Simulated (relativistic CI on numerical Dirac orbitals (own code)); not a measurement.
**Line list: Electric-dipole lines, Hs¹⁰⁶⁺**

Method of calculation: Dirac-Coulomb-Breit CI, orbitals from a KLI potential per configuration, model QED (radiative potential, 1s self-energy scaled to tabulated hydrogen-like ionisation energies), unscaled Slater integrals (own radial code, finite nucleus).

Configuration list: 1s², 1s2s, 1s2p, 1s3s, 1s3p, 1s3d, 1s4s, 1s4p, 1s4d, 1s4f, 1s5s, 1s5p, 1s5d, 1s5f, 1s5g, 1s6s, 1s6p, 1s6d, 2s². Levels of other configurations are missing.

```csv
λ vac (Å),Lower,Upper,A (s⁻¹),log gf,S velocity/length
0.0819,1s² ¹S0 [1],1s2p ¹P°1 [7],8.88e+16,-0.57,1.00
0.0878,1s² ¹S0 [1],1s2p ³P°1 [3],5.86e+16,-0.69,1.00
0.3842,1s2p ³P°1 [3],1s3d ³D2 [13],8.98e+15,0.00,1.00
0.3869,1s2p ³P°0 [4],1s3d ³D1 [14],5.96e+15,-0.40,1.00
0.4050,1s2p ³P°2 [6],1s4d ³D3 [27],2.71e+15,-0.33,1.00
0.4221,1s2s ³S1 [2],1s3p ³P°1 [9],3.44e+15,-0.56,1.00
0.5400,1s2p ³P°2 [6],1s3d ³D3 [16],8.25e+15,0.40,1.00
0.5416,1s2p ¹P°1 [7],1s3d ¹D2 [17],7.40e+15,0.21,1.00
1.0419,1s3p ³P°2 [12],1s5d ³D3 [41],4.56e+14,-0.28,1.00
1.0422,1s3d ³D2 [13],1s5f ³F°3 [40],6.31e+14,-0.14,1.00
1.0968,1s3d ³D3 [16],1s5f ³F°4 [45],5.98e+14,-0.01,1.00
1.0974,1s3d ¹D2 [17],1s5f ¹F°3 [47],5.69e+14,-0.14,1.00
1.1265,1s3p ³P°1 [9],1s4d ³D2 [23],5.60e+14,-0.27,1.00
1.2334,1s2s ³S1 [2],1s2p ³P°2 [6],6.09e+14,-0.16,1.01
1.4912,1s3p ³P°2 [12],1s4d ³D3 [27],8.99e+14,0.32,1.00
1.4919,1s3d ³D2 [13],1s4f ³F°3 [26],1.82e+15,0.63,1.00
1.4939,1s3d ³D1 [14],1s4f ³F°2 [28],1.63e+15,0.44,1.00
1.4950,1s3p ¹P°1 [15],1s4d ¹D2 [29],8.10e+14,0.13,1.00
1.5931,1s3d ³D3 [16],1s4f ³F°4 [30],1.79e+15,0.79,1.00
1.5944,1s3d ¹D2 [17],1s4f ¹F°3 [31],1.71e+15,0.66,1.00
1.8239,1s3p ³P°2 [12],1s4s ³S1 [18],4.45e+14,-0.18,1.01
3.2049,1s4p ³P°2 [22],1s5d ³D3 [41],1.81e+14,0.29,1.00
3.2066,1s4d ³D2 [23],1s5f ³F°3 [40],3.22e+14,0.54,1.00
3.2104,1s4d ³D1 [24],1s5f ³F°2 [42],2.90e+14,0.35,1.00
3.2122,1s4p ¹P°1 [25],1s5d ¹D2 [43],1.64e+14,0.10,1.00
3.3944,1s4f ³F°3 [26],1s5g ³G4 [44],5.55e+14,0.94,1.00
3.3946,1s4d ³D3 [27],1s5f ³F°4 [45],3.38e+14,0.72,1.00
3.3959,1s4f ³F°2 [28],1s5g ³G3 [46],5.29e+14,0.81,1.00
3.3970,1s4d ¹D2 [29],1s5f ¹F°3 [47],3.22e+14,0.59,1.00
3.4814,1s4f ³F°4 [30],1s5g ³G5 [48],5.56e+14,1.05,1.00
3.4825,1s4f ¹F°3 [31],1s5g ¹G4 [49],5.40e+14,0.95,1.00
3.9942,1s4p ³P°2 [22],1s5s ³S1 [32],1.45e+14,0.02,1.00
4.1507,1s3s ³S1 [8],1s3p ³P°2 [12],1.00e+14,0.11,1.01
4.1647,1s3p ³P°1 [9],1s3d ³D2 [13],7.02e+13,-0.04,1.00
4.2727,1s3s ¹S0 [11],1s3p ¹P°1 [15],6.16e+13,-0.30,1.02
5.9068,1s5p ³P°2 [36],1s6d ³D3 [58],5.26e+13,0.28,1.00
5.9193,1s5p ¹P°1 [39],1s6d ¹D2 [59],4.77e+13,0.10,1.00
7.4580,1s5p ³P°2 [36],1s6s ³S1 [50],5.65e+13,0.15,1.00
10.052,1s4s ³S1 [18],1s4p ³P°2 [22],2.43e+13,0.26,1.01
10.072,1s4p ³P°1 [19],1s4d ³D2 [23],2.12e+13,0.21,1.01
10.325,1s4s ¹S0 [21],1s4p ¹P°1 [25],1.50e+13,-0.14,1.02
20.027,1s5s ³S1 [32],1s5p ³P°2 [36],7.86e+12,0.37,1.01
20.055,1s5p ³P°1 [33],1s5d ³D2 [37],7.39e+12,0.35,1.01
35.167,1s6s ³S1 [50],1s6p ³P°2 [54],3.10e+12,0.46,1.01
35.207,1s6p ³P°1 [51],1s6d ³D2 [55],3.00e+12,0.45,1.02
```

Terms are leading LS components. Brackets give the number of a level in order of energy, since labels repeat. The list gives strong lines, with weight on those to low levels, among the lowest 59 of 60 levels, so that lines to higher ones, which can be the strongest, are missing. Levels whose partners in the same complex of configurations lie outside the list can be far off, and so can their lines. Rates are taken at the computed energies, electric ones in the length gauge. A velocity-to-length ratio far from 1 marks an uncertain rate.

At this charge energies of transitions that change n are usually good to better than 1 %, and those within a shell (Δn = 0) to a few per cent.

LS names give the leading component of a level, which can be under half, so a name can repeat, a term be missing and a line seem to break the LS rules.

Cost: a run of the calculation behind this took 4 s on one thread (processor not recorded).
